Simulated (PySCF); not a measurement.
Computed NMR parameters against published values

Structure with atom numbers: `[NH2:1][c:2]1[cH:3][cH:4][cH:5][c:6]([F:7])[cH:8]1`. Hydrogens are named by the atom that carries them.

The experiment to reproduce: δ $^{19}$F F7 -113.7 ppm (measured; G. Saielli, R. Bini, A. Bagno, Computational 19F NMR. 2. Organic compounds, RSC Adv. 2014, ESI (exp. from Berger-Braun-Kalinowski 1994 and Everett 1995)).
δ $^{13}$C C6 164.1 ppm (measured; solution, CDCl3; Viesser, Ducati, Tormena, Autschbach, PCCP 2018 (ESI)).
δ $^{13}$C C6 163.3 ppm (measured; solution, DMSO-d6; Viesser, Ducati, Tormena, Autschbach, PCCP 2018 (ESI)).

PySCF 2.14.0 with density-fitted response routines calculation with structure optimised with PBE0-D3(BJ)/def2-TZVP and NMR shieldings at B97-2/pcSseg-2/GIAO; averaged over atoms made equivalent by symmetry, fast rotation or ring inversion, no solvent model, non-relativistic Hamiltonian, one conformer.

(1) Set the calculated values beside the experiment.

(2) How far are the unscaled $^{13}$C shifts from the references?

Results:

(1) 
Reference values: measured (G. Saielli, R. Bini, A. Bagno, Computational 19F NMR. 2. Organic compounds, RSC Adv. 2014, ESI (exp. from Berger-Braun-Kalinowski 1994 and Everett 1995)).
| atoms | quantity | reference | computed | computed, scaled |
| --- | --- | --- | --- | --- |
| F7 | δ $^{19}$F vs CFCl3 | -113.7 | -115.9 | -113.6 |

Reference values: measured (solution, CDCl3; Viesser, Ducati, Tormena, Autschbach, PCCP 2018 (ESI)).
```json
{"atoms": "C6", "quantity": "δ $^{13}$C", "reference": "164.1", "computed": "175.0", "computed, scaled": "166.8"}
```

Reference values: measured (solution, DMSO-d6; Viesser, Ducati, Tormena, Autschbach, PCCP 2018 (ESI)).
```csv
atoms,quantity,reference,computed,"computed, scaled"
C6,δ $^{13}$C,163.3,175.0,166.8
```

Computed shifts are σ(ref) − σ with the named reference compound (TMS for H and C) calculated as an isolated molecule at the same level. The measured values may be among those fitted. Expected solution values come from regression of measured δ (H and C: mostly CDCl3, vs TMS) on computed σ: $^{13}$C: δ = 176.83 − 0.965σ (rms 2.0 ppm, 507 shifts, 2.1 ppm with the 1 outlier that the fit left out); $^{19}$F: δ = 160.24 − 0.938σ +9.4 on sp3 carbon (rms 4.8 ppm, 130 shifts, 5.6 ppm with the 3 outliers that the fit left out vs CFCl3, solution or neat liquid). A few per cent of atoms miss by over 2 rms, more outside the fitted compound classes.

(2) Mean signed difference +11.30 ppm, mean absolute 11.30 ppm over 2 comparisons; the largest is +11.7 ppm at C6 (aromatic carbon bearing fluorine).

Run time: the B97-2/pcSseg-2 NMR shielding run behind this (14 atoms in its input) took 52 s of wall time on one thread of Arm Neoverse V2, with a peak memory of 1.6 GiB. The host was shared, so the time is rough.
